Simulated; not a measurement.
A geometry relaxed with PBE0-D3(BJ)/def2-TZVP run with an electronic-structure code, charge 0, multiplicity 1:

```xyz
7

Si    -0.9230     0.0469     0.0091
B      1.0887    -0.0358    -0.0476
Br     1.9694    -1.7197     0.0594
Br     2.1395     1.5455    -0.1625
H     -1.5039    -1.0410    -0.8211
H     -1.3440    -0.1591     1.4227
H     -1.4266     1.3633    -0.4600
```

Q: Write the SMILES and the bond lengths and angles.

A: `[SiH3]B(Br)Br`
Bonded distances (Å): Si1–B2 2.014, Si1–H5 1.487, Si1–H6 1.489, Si1–H7 1.485, B2–Br3 1.903, B2–Br4 1.902. Angles (°): B2–Si1–H5 110.1, B2–Si1–H6 107.7, B2–Si1–H7 111.5, H5–Si1–H6 108.6, H5–Si1–H7 109.9, H6–Si1–H7 109.1, Si1–B2–Br3 119.8, Si1–B2–Br4 121.3, Br3–B2–Br4 118.9.
